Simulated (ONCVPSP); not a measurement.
# francium, ONCV: configuration errors across variants

| Item | Value |
| --- | --- |
| Element | Fr |
| Generator | ONCVPSP 4.0.1 |
| Type | optimised norm-conserving Vanderbilt (ONCV) |
| Functional | PBE |
| Relativity | fully relativistic |
| Frozen core | [Xe] 4f14 5d10 |
| Valence charge | 9 |
| Reference configuration | 6s2 6p6 7s0.75 (charge +0.25) |
| Partial waves | 6s+7s: rc 2.70 bohr, ncon 3, nbas 7, qcut 5.3 1/bohr, 2 projectors; 6p: rc 3.60 bohr, ncon 4, nbas 9, qcut 3.5 1/bohr, 2 projectors, debl 3.9 Ha; d scattering state at 0.34 Ha: rc 3.05 bohr, ncon 5, nbas 8, qcut 3.7 1/bohr, 3 projectors, debl 0.6 Ha |
| Local potential | polynomial inside 2.30 bohr (lpopt 5, dvloc0 4 Ha) |
| Core correction | Teter function, fcfact 1.75, rcfact 1.65 |

Open shells are filled in proportion to 2j + 1.

In the d channel the program set the typed energies aside and used 0.050, 0.650, 1.250 Ha (j = l + 1/2; the other j can differ).

All-electron excitation energies from the reference (eV): (1) 6s2 6p6 7s1 -0.653; (2) 6s2 6p6 7s0 3.381; (3) 6s2 6p6 7s0.5 0.882; (4) 6s2 6p6 6d0.5 7s0.5 0.313.

2 further variants failed, have other tests or another functional or relativity, and are left out.

A true bound ghost makes a file unfit for plane-wave use even where its test errors are small: the radial tests pick states by their node count and pass the ghost by.

Errors AE − PS in meV (a dash: test not solved or not reliable):

| change | (1) | (2) | (3) | (4) | bound ghosts | GHOST(+) flags above zero |
| --- | --- | --- | --- | --- | --- | --- |
| base | -0.1 | -2.4 | -0.1 | -0.7 | d5/2, d3/2 | s, d3/2 |
| core correction polynomial model core, fcfact 0.45 | 0.0 | -0.2 | 0.0 | -0.6 | d5/2, d3/2 | s, d3/2 |
| s: qcut 5.7 | -0.1 | -2.4 | -0.1 | -0.6 | s, d5/2, d3/2 | d3/2 |
| s: ncon 4, nbas 8 | -0.1 | -2.4 | -0.1 | -0.7 | s, d5/2, d3/2 | d3/2 |
| d: rc 2.2; local potential polynomial inside 2.20 bohr (lpopt 5, dvloc0 4 Ha) | -0.1 | -2.2 | -0.1 | -0.6 | d5/2, d3/2 | d5/2, d3/2 |
| core correction Teter function, fcfact 4.1, rcfact 1.65 | -0.2 | -5.4 | -0.4 | -0.7 | d5/2, d3/2 | s, d3/2 |
| s: rc 2.68 | -0.1 | -2.4 | -0.1 | -0.7 | s, d5/2, d3/2 | d3/2 |
| s: qcut 3.9; p: qcut 2.6; d: qcut 2.7 | -0.2 | -6.6 | -0.4 | -0.8 | d5/2, d3/2 | p3/2, d5/2, p1/2, d3/2 |
| p: nbas 7 | -0.1 | -2.2 | -0.1 | -0.7 | d5/2, d3/2 | s, d3/2 |

Question: Give the same row for: local potential polynomial inside 2.15 bohr (lpopt 5, dvloc0 0 Ha).

Answer: -0.1, -2.0, -0.1, -0.7; bound ghosts: d5/2; GHOST(+) flags above zero: s, p3/2, d5/2, d3/2.

Timing: 10 timed runs behind this took 10 to 11 s of wall time each (median 11 s), on one thread (processor not recorded).
